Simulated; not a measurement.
## A geometry optimisation of C9H12F3Os− with r2SCAN-D4/def2-SVPD

The starting geometry of this gas-phase singlet was optimised with GFN2-xTB.

```tsv
atom	x (Å)	y (Å)	z (Å)
C	-2.0383	0.3368	-2.1242
C	-1.7660	-0.1338	-0.9099
C	-0.8806	0.4411	1.8226
C	-1.5988	-0.2975	2.6619
C	1.2789	-1.6842	1.0705
C	2.0143	-0.8272	0.2406
C	0.5725	-2.8196	0.5384
C	-0.1493	-3.6945	1.2614
C	0.5692	1.5347	-0.4666
F	-0.3237	2.5581	-0.6186
F	1.5494	2.1230	0.3103
F	1.1824	1.4774	-1.7159
Os	-0.0518	-0.2867	0.1170
H	-2.9319	0.0717	-2.6880
H	-1.3970	1.0528	-2.6185
H	-2.5348	-0.8258	-0.5002
H	-0.7036	1.4864	2.1091
H	-2.0099	0.0818	3.5929
H	-1.8340	-1.3365	2.4575
H	1.3825	-1.6281	2.1529
H	2.7711	-0.1859	0.6815
H	2.2695	-1.1684	-0.7692
H	0.6588	-2.9913	-0.5370
H	-0.6781	-4.5168	0.8055
H	-0.2446	-3.5952	2.3311
```

Task: Predict what it relaxes into with r2SCAN-D4/def2-SVPD.

Result: A new bond forms, giving a structure given below by its coordinates. Distances that change by over a tenth: C7–Os13 (2.64 → 2.14 Å). Contacts that close: C8–Os13 (3.60 → 2.31 Å).

The energy falls by 0.71 eV over 29 steps:

```
step  E − E(last) (eV)
   1             0.708
   4             0.441
   7             0.417
  10             0.322
  13             0.084
  17             0.036
  20             0.017
  23             0.003
  26             0.000
  29             0.000
```

Final geometry (Å):

```yaml
atoms:
  - { symbol: C, position_ang: [-2.0917, -0.0336, -2.0347] }
  - { symbol: C, position_ang: [-1.8076, -0.5643, -0.8191] }
  - { symbol: C, position_ang: [-0.4481, -0.0152, 1.9427] }
  - { symbol: C, position_ang: [-1.5829, -0.1945, 2.6498] }
  - { symbol: C, position_ang: [1.6255, -1.7417, 1.1630] }
  - { symbol: C, position_ang: [2.2710, -0.7383, 0.4074] }
  - { symbol: C, position_ang: [0.7888, -2.6541, 0.3928] }
  - { symbol: C, position_ang: [-0.5583, -2.8167, 0.7784] }
  - { symbol: C, position_ang: [0.3211, 1.3413, -0.4150] }
  - { symbol: F, position_ang: [-0.7462, 2.1948, -0.4395] }
  - { symbol: F, position_ang: [1.2491, 2.0391, 0.3539] }
  - { symbol: F, position_ang: [0.8609, 1.4491, -1.7077] }
  - { symbol: Os, position_ang: [0.0158, -0.6759, 0.1124] }
  - { symbol: H, position_ang: [-3.0527, -0.2167, -2.5359] }
  - { symbol: H, position_ang: [-1.3856, 0.6076, -2.5731] }
  - { symbol: H, position_ang: [-2.6259, -1.1591, -0.3750] }
  - { symbol: H, position_ang: [0.3452, 0.5893, 2.4225] }
  - { symbol: H, position_ang: [-1.7079, 0.2620, 3.6395] }
  - { symbol: H, position_ang: [-2.4315, -0.7630, 2.2545] }
  - { symbol: H, position_ang: [1.5522, -1.6986, 2.2544] }
  - { symbol: H, position_ang: [2.7744, 0.0841, 0.9218] }
  - { symbol: H, position_ang: [2.6613, -0.9651, -0.5935] }
  - { symbol: H, position_ang: [1.1605, -3.0570, -0.5627] }
  - { symbol: H, position_ang: [-1.2262, -3.4049, 0.1436] }
  - { symbol: H, position_ang: [-0.8550, -2.6966, 1.8247] }
```

No frequencies were run, so the end isn't proven a minimum. Atoms past krypton carry core potentials, without spin–orbit terms. Run with an electronic-structure code, 2.2 min on 8 threads of Intel(R) Xeon(R) 6975P-C (Granite Rapids), on a shared host.
